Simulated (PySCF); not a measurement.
Orbital gap (eV) of eight silicon and germanium compounds: PBE beside HF, computed with PySCF for isolated molecules in the bases named; differences from unrounded values. The eight are the first of their class met in an unordered collection, after screening for sound electronic states; none was chosen by its value. Each molecule has one DFT geometry for both levels.

```tsv
molecule	basis	HF	PBE	difference
Si(Cl)2(F)(SiH3) (Cl₂FH₃Si₂), SMILES F[Si]([SiH3])(Cl)Cl	def2-TZVP	14.44	6.07	-8.36
C3H9NSi2, SMILES CC1=NC[SiH2][SiH2]1	def2-TZVP	12.22	3.55	-8.67
ClGeH5SSi, SMILES Cl[SiH2][S][GeH3]	def2-TZVP	13.19	4.97	-8.21
C2H5FOSi2, SMILES O=C1C[SiH2][Si@@H]1F	def2-TZVP	11.50	2.40	-9.10
C3H5NOSi, SMILES O[Si@H]1C=CN=C1	def2-TZVP	11.10	2.52	-8.57
CH6ClFOSi2, SMILES F[Si@]([SiH2]C)(O)Cl	def2-TZVP	14.22	6.21	-8.01
Si(CCH)2(F)(H) (C₄H₃FSi), SMILES C#C[SiH](F)C#C	def2-TZVP	13.40	5.11	-8.29
C2H4ClFSi2, SMILES C(#C[SiH2]F)[SiH2]Cl	def2-TZVP	13.00	4.76	-8.24
```

PBE lies below HF in 8 and above it in 0 of the eight; the mean signed difference is -8.43 and the largest -9.10 eV.
